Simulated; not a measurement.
Reaction (ligand exchange at the Si–C bond): `OBC(F)[SiH3]` + `O[SiH](O)Br` → `O[SiH](Br)O[SiH3]` + `OBCF`

Program: an electronic-structure code. Geometries: PBE0-D4/def2-TZVP. ΔE: electronic, gas phase. CBS: MP2 limit from def2 TZ/QZ plus the TZ coupled-cluster correction, frozen cores. For Br outer-core shells are correlated without core-valence functions, which leaves a few kJ/mol of doubt a bond. Scalar relativity is left out up to krypton. Each species was taken in one conformer, which may not be the lowest.

```csv
species,HF/def2-TZVPP energy (Eh)
`OBC(F)[SiH3]`,-529.42936
`O[SiH](O)Br`,-3013.06974
`O[SiH](Br)O[SiH3]`,-3303.22499
`OBCF`,-239.32717
```

Task: Work out ΔE.

Result: ΔE = (-3303.22499) + (-239.32717) − (-529.42936) − (-3013.06974) = -0.05306 Eh = -139.3 kJ/mol. CCSD(T)/CBS gives -114.8 kJ/mol.

Largest T1 diagnostic among the species: 0.013.

In def2-TZVPP, CCSD(T) changes the Hartree–Fock value by +24.8 kJ/mol (the triples alone add +3.9 kJ/mol) and MP2 changes it by +21.9 kJ/mol. From PBE to PBE0 (25 % exact exchange), in def2-TZVPP and without D4, ΔE moves by −8.8 kJ/mol.

Wall-clock times of runs on species here (7 to 11 atoms): PBE0-D4/def2-TZVPP single point (4 runs), 2.3 to 3.6 s each; PBE0-D4/def2-TZVP vibrational analysis (3 runs), 84 s to 3 min each. They ran on 2 to 4 threads of various AMD EPYC and Arm Neoverse processors (where recorded). Some hosts were shared, so the times are rough. The program was a development build.
